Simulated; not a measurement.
Species: Ag V. Configuration: [Kr] 4d5 5s2 (not the ground configuration). Method: scalar-relativistic Kohn-Sham, AM05, spin-polarised, spherical densities, finite nucleus; open shells are filled with parallel spins first (spin-orbit coupling, left out, can overturn this in heavy ions); Fermi nuclear charge, rms radius 4.5454 fm; computed with a radial shooting solver on a logarithmic mesh with Libxc functionals.

Unscreened Slater integrals over Kohn-Sham orbitals (hartree). They are taken over the spin-up orbitals. Empty in this configuration: 5p.

| integral | value |
|---|---|
| F0(5s,5s) | 0.43558 |
| F0(5s,4d) | 0.52100 |
| G2(5s,4d) | 0.078801 |
| F0(5s,4p) | 0.53580 |
| G1(5s,4p) | 0.044702 |
| F0(5s,4s) | 0.54135 |
| G0(5s,4s) | 0.030654 |
| F0(5s,5p) | 0.40771 |
| G1(5s,5p) | 0.27352 |
| F0(4d,4d) | 0.79043 |
| F2(4d,4d) | 0.40340 |
| F4(4d,4d) | 0.26793 |
| F0(4d,4p) | 0.85368 |
| F2(4d,4p) | 0.43382 |
| G1(4d,4p) | 0.55012 |
| G3(4d,4p) | 0.34045 |
| F0(4d,4s) | 0.87847 |
| G2(4d,4s) | 0.41441 |
| F0(4d,5p) | 0.47156 |
| F2(4d,5p) | 0.15375 |
| G1(4d,5p) | 0.053353 |
| G3(4d,5p) | 0.050016 |
| F0(4p,4p) | 0.93599 |
| F2(4p,4p) | 0.49328 |
| F0(4p,4s) | 0.96940 |
| G1(4p,4s) | 0.66052 |
| F0(4p,5p) | 0.48318 |
| F2(4p,5p) | 0.13259 |
| G0(4p,5p) | 0.028043 |
| G2(4p,5p) | 0.036747 |
| F0(4s,4s) | 1.0073 |
| F0(4s,5p) | 0.48767 |
| G1(4s,5p) | 0.038754 |
| F0(5p,5p) | 0.38582 |
| F2(5p,5p) | 0.20989 |

Derived for the open shells (J is the average intra-shell exchange parameter used in DFT+U). 4d: Racah B = F2/49 - 5 F4/441 = 0.005195 hartree, C = 35 F4/441 = 0.02126 hartree, C/B = 4.09, F4/F2 = 0.664, J = (F2 + F4)/14 = 0.04795 hartree.

Cost: the calculation behind this needed 0.21 s (wall time) on one thread (processor not recorded).
